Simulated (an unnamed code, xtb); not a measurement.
One start, two levels: [B4]+, start arrangement: planar ring.

```xyz
4

B     -0.0637     0.8877    -0.8148
B     -1.1458     0.2079     0.3160
B      0.0637    -0.8877     0.8148
B      1.1458    -0.2079    -0.3160
```
Charge +1, spin multiplicity 2.

With GFN2-xTB as run in xtb 6.7.1 the first stationary point (minimum) lies 31.0 kcal/mol below the start; the network of the start is kept, and the end is planar, 4 bonds (4 B with 2 neighbours); point group D4h.

What does CAM-B3LYP/def2-TZVP, unrestricted in the unnamed code give from the same start?

The same connectivity: the first stationary point (minimum) lies 31.1 kcal/mol below the start; the network of the start is kept, and the end is planar, 4 bonds (4 B with 2 neighbours); point group D4h.
Distances (Å): B1–B2 1.532, B1–B4 1.532, B2–B3 1.532, B3–B4 1.532; angles (°): B2–B1–B4 90.0, B1–B2–B3 90.0, B2–B3–B4 90.0, B1–B4–B3 90.0. The multiplicity was held at 2; other spin states were not compared, and one may lie lower.
GFN2-xTB: This xTB method has no spin polarisation; the multiplicity only sets the occupations.
CAM-B3LYP: <S²> = 0.76. Bonds are judged by distance (1.2 times the sum of covalent radii, 1.32 for bridging hydrogen, 1.5 where pieces are held stiffly; atoms across a flat four-ring of two O, N, S or halogen bridges, and doubly bridged s-block atoms, are not joined).
